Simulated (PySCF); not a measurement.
Fe(II): trigonal planar complexes compared

All values are computed with PySCF: state-averaged CASSCF of the d shell with SC-NEVPT2, spin-free X2C, triple-zeta basis on the metal and double-zeta on the ligands, mean-field spin-orbit coupling; model geometries with bond lengths from ionic radii.

| complex | point group | M–L / Å | L–M–L / ° | solvent |
| --- | --- | --- | --- | --- |
| [Fe(SH)3]- | C3h | 2.34 | 120 | none |
| [Fe(CN)3]- | D3h | 1.83 | 120 | water |
| [FeCl3]- | D3h | 2.31 | 120 | water |
| [FeF3]- | D3h | 1.90 | 120 | none |

**Question.** What are the ground states and moments?

**Answer.** 
| complex | shell | ground state (NEVPT2) | total orbital splitting (CASSCF fit) / cm⁻¹ | μeff(300 K) / μB |
| --- | --- | --- | --- | --- |
| [Fe(SH)3]- | d6 | 5A' | 3954 | 5.39 |
| [Fe(CN)3]- | d6 | 5E'' | 7591 | 5.81 |
| [FeCl3]- | d6 | 5A1' | 5337 | 5.65 |
| [FeF3]- | d6 | 5A1' | 9864 | 5.23 |

The trigonal planar shape is imposed. Real complexes may take another, with another ground state.

Cost: 4 timed runs behind this (inputs of 4 to 7 atoms) took 7.4 to 12 s of wall time each, on one thread of various Arm Neoverse and Intel Xeon processors. The hosts were shared, so the times are rough.
